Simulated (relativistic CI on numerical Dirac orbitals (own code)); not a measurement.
# Cn⁴⁴⁺: sensitivity of the levels to the model

Base calculation: Dirac-Coulomb-Breit CI, orbitals from a KLI potential per configuration, QED by a radiative potential, unscaled Slater integrals.

Configurations in the expansion (outside the closed core [Kr] 4d10): 4f¹⁴5s²5p⁶, 4f¹⁴5s²5p⁵5d, 4f¹⁴5s²5p⁵5f, 4f¹⁴5s5p⁶5d, 4f¹⁴5s²5p⁵5g, 4f¹⁴5s5p⁶5f, 4f¹⁴5s²5p⁵6s, 4f¹⁴5s5p⁶5g, 4f¹⁴5s²5p⁵6p, 4f¹⁴5s²5p⁵6d, 4f¹⁴5s5p⁶6s, 4f¹³5s²5p⁶5d, 4f¹⁴5s²5p⁵6f, 4f¹⁴5p⁶5d5f, 4f¹⁴5s5p⁶6p, 4f¹⁴5p⁶5d², 4f¹⁴5p⁵5d³, 4f¹⁴5p⁵5d²5f, 4f¹⁴5p⁵5d²5g, 4f¹⁴5p⁵5d²6s, 4f¹⁴5p⁶5f², 4f¹⁴5p⁵5d5f², 4f¹⁴5p⁵5f³, 4f¹⁴5p⁵5f²5g, 4f¹⁴5p⁵5f²6s, 4f¹⁴5p⁶5g², 4f¹⁴5p⁵5d5g², 4f¹⁴5p⁵5f5g², 4f¹⁴5p⁵5g³, 4f¹⁴5p⁵5g²6s. Double excitations out of closed p, d and f shells are left out; levels of such configurations are missing from the list, as are those of other unlisted configurations, and high levels can miss mixing partners. These lack a partner that the ground configuration has and come out too high: 4f¹⁴5s²5p⁵6p, 4f¹⁴5s²5p⁵6d, 4f¹³5s²5p⁶5d, 4f¹⁴5s²5p⁵6f.

Variants: (1) valence Slater integrals scaled by 0.9; (2) QED terms removed; (3) Breit term removed. Shifts of the energy above 4f¹⁴5s²5p⁶ ¹S0, in eV, for the lowest level and the first level of each name with at least 55 % of one term (blank where a level changes its place among those of its configuration and J or its character, or is not in the variant):

```tsv
Level	Base	Δ(1)	Δ(2)	Δ(3)
4f¹⁴5s²5p⁶ ¹S0	0.000	0.000	0.000	0.000
4f¹⁴5s²5p⁵5d ³P°0	161.183	+0.797	+0.470	+0.248
4f¹⁴5s²5p⁵5d ³P°1	166.408	+0.379	+0.468	+0.300
4f¹⁴5s²5p⁵5d ³F°4	207.164	+0.476	+0.396	+0.951
4f¹⁴5s²5p⁵5d ³D°3	214.153	-0.246	+0.396	+0.917
4f¹⁴5s²5p⁵5d ¹P°1	230.999	-1.917	+0.400	+0.924
4f¹⁴5s²5p⁵5f ³D1	420.066	+0.790	+0.516	+1.376
4f¹⁴5s²5p⁵5f ³D2	425.082	+0.352	+0.504	+1.441
4f¹⁴5s²5p⁵5f ³G4	425.892	+0.093	+0.498	+1.451
4f¹⁴5s²5p⁵5d ³F°2	426.278	+0.409	+0.542	+2.982
4f¹⁴5s²5p⁵5f ³G5	435.069	+0.329	+0.460	+1.774
4f¹⁴5s²5p⁵5f ³F4	441.125	-0.287	+0.459	+1.738
4f¹⁴5s²5p⁵5f ¹D2	444.289	-0.683	+0.467	+1.685
4f¹⁴5s²5p⁵6s ³P°2	520.120	+0.080	-0.644	+0.509
```

At this charge energies of transitions that change n are usually good to better than 1 %, and those within a shell (Δn = 0) to a few per cent.

Ionisation energy from the two ground configurations alone: base 1839.08 eV; QED terms removed 1839.49 eV; Breit term removed 1841.13 eV.

LS names give the leading component of a level, which can be under half, so a name can repeat, a term be missing and a line seem to break the LS rules.

Run times: 4 timed runs behind this took 4.1 to 6.1 s of wall time each, on one thread of Intel Xeon 6975P-C (Granite Rapids). The hosts were shared with other jobs, which can slow a run.
